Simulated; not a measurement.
All-electron atom: Am LI in [Kr] 4d9. All-electron calculation, Dirac Kohn-Sham, LB94 model potential, spin-unpolarised, spherical densities, finite nucleus; open shells fill j = l - 1/2 first; Fermi nuclear charge, rms radius 5.9048 fm. Program: a radial shooting solver on a logarithmic mesh with Libxc functionals.

Spin-orbit splittings of the eigenvalues, e(l+1/2) - e(l-1/2), with zeta = 2 splitting/(2l+1) and mean radii in bohr:

\begin{tabular}{lrrrrr}
shell & occ. & splitting (eV) & zeta (eV) & <r> j=l-1/2 & <r> j=l+1/2 \\ \hline
2p & 6 & 4527 & 3018 & 0.04322 & 0.05388 \\
3p & 6 & 1069 & 712.6 & 0.1302 & 0.1485 \\
3d & 10 & 213.7 & 85.47 & 0.1279 & 0.1332 \\
4p & 6 & 335.6 & 223.7 & 0.2810 & 0.3103 \\
4d & 9 & 66.59 & 26.64 & 0.2980 & 0.3059 \\
\end{tabular}

Run time: the run behind this took 0.07 s (wall time) on one thread (processor not recorded).
